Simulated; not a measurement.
Born–Oppenheimer molecular dynamics of CH7Al2ClFNSi (14 atoms, charge 0, multiplicity 1). It goes on from the last frame of an earlier run, with new velocities.

Theory: RKS B3LYP-D4/STO-3G.

```
ensemble        : NVT, Nosé–Hoover chain
time step       : 0.5 fs
steps asked     : 100
set temperature : 200 K
thermostat      : time constant 50 fs, chain length 3
seed            : 784712
```

First frame:

```xyz
14
Properties=species:S:1:pos:R:3
C 0.537 -1.728 -1.222
Si -0.375 -0.291 -0.387
N 0.085 -0.326 1.322
Al -0.537 0.699 2.600
Al 0.254 1.746 -1.417
F 0.532 2.016 -2.999
Cl 0.600 3.470 -0.183
H 1.111 -2.308 -0.460
H -0.114 -2.465 -1.729
H 1.299 -1.396 -1.934
H -1.876 -0.433 -0.450
H 0.942 -0.894 1.443
H -1.763 1.522 2.215
H 0.163 0.810 3.921
```

Question: What does the run give?

Answer: All steps were run.

| Item | Value |
| --- | --- |
| steps done | 100 |
| time covered | 50 fs |
| mean temperature over the second half | 175 K |
| spread of the potential energy over the second half | 1.9 meV per atom |
| mean potential energy of the second half above the start | 3.8 meV per atom |

The conserved energy stayed within 0.032 meV per atom of its start (net change 0.0079 meV per atom), so the integration is sound. The mean temperature of the second half is 12 % below the set value. A run of 0.05 ps of so small a system gives no equilibrium averages. Limits of this set-up: minimal basis.

Question: What happens to the structure?

Answer: The same pairs are bonded in the first frame and the last. Pairs count as bonded within 1.25 times the sum of covalent radii (0.12 Å more for H–H). Another seed would give other details.

Question: How do temperature and energy run in time?

Answer: 
```
time (fs)  T (K)  potential energy less start (eV)  conserved less start (meV/atom)
      0.0    200                             0.000                             0.00
      4.0    193                             0.011                             0.01
      8.0    155                             0.069                             0.02
     12.0    171                             0.046                             0.01
     16.0    188                             0.020                            -0.01
     20.0    212                            -0.015                            -0.02
     24.0    180                             0.036                             0.01
     28.0    167                             0.058                             0.01
     32.0    194                             0.019                             0.01
     36.0    183                             0.039                             0.01
     40.0    181                             0.045                            -0.02
     44.0    151                             0.096                             0.01
     48.0    173                             0.065                             0.00
```

Time of the run: 6 min on 1 thread of Arm Neoverse V1, on a shared host, peak memory 0.13 GiB.
